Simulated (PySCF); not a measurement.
Zn(OH2)6 (H12O6Zn), SMILES [OH2]->[Zn+2](<-[OH2])(<-[OH2])(<-[OH2])(<-[OH2])<-[OH2], charge +2. Heavy atoms are numbered as in [Zn+2:1](<-[OH2:2])(<-[OH2:5])(<-[OH2:8])(<-[OH2:11])(<-[OH2:14])<-[OH2:17]. Hydrogens are named by the atom that carries them.

The structure is a stationary point at r2SCAN-D4/def2-SVP. The isomer is the one that the SMILES or the coordinates give; other isomers of the formula were not compared.

Method: PySCF with r2SCAN/def2-SVP.

ESP charges are fitted to the potential on shells at 1.4 to 2.0 van der Waals radii. Atomic charges (e), one atom of each kind:

```csv
atom,Löwdin,ESP fit,Mulliken,meta-Löwdin,IAO
Zn1,0.75,?,0.99,1.44,1.51
O2 (OH2),-0.05,?,-0.32,-0.64,-0.72
H on O2,0.13,?,0.24,0.37,0.40
```

### Question
Some entries are withheld; supply them. (Estimate from the structure and the level; the computed values follow.)

### Answer

- Zn1, ESP fit: 1.88
- O2 (OH2), ESP fit: -1.01
- H on O2, ESP fit: 0.51
